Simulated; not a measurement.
Polarisability of neutral einsteinium, [Rn] 5f11 7s2, at imaginary frequency. Calculated with a radial shooting solver on a logarithmic mesh with Libxc functionals: scalar-relativistic Kohn-Sham, LB94 model potential, spin-polarised, spherical densities, finite nucleus; open shells are filled with parallel spins first (spin-orbit coupling, left out, can overturn this in heavy ions); Fermi nuclear charge, rms radius 5.85 fm (estimated from 0.836 A^(1/3) + 0.57 fm). Response by self-consistent Sternheimer equations with the Hartree and adiabatic LDA kernel, the relativistic mass of each level held fixed and spin-orbit coupling left out.

w (hartree)  alpha1(iw) (bohr^3)
0.00266                    83.31
0.0143                     82.78
0.0360                     79.96
0.0697                     72.15
0.118                      58.37
0.186                      42.01
0.280                      27.93
0.413                      18.06
0.605                      11.77
0.892                      7.742
1.35                       4.957
2.12                       2.918
3.59                       1.469
6.94                      0.5572
17.5                      0.1230

Static values: alpha1 = 83.33 bohr^3 (12.35 angstrom^3; uncoupled 147.8). C6 = 1052, triple-dipole C9 = 60860 atomic units. One-pole (London) frequency 4 C6 / (3 alpha1^2) = 0.202 hartree, against 0.270 for minus the highest occupied eigenvalue. Recommended static value: 118 bohr^3 (Schwerdtfeger and Nagle, 2023 table).

Timing: the run behind this needed 4.3 s of wall time on one thread (processor not recorded).
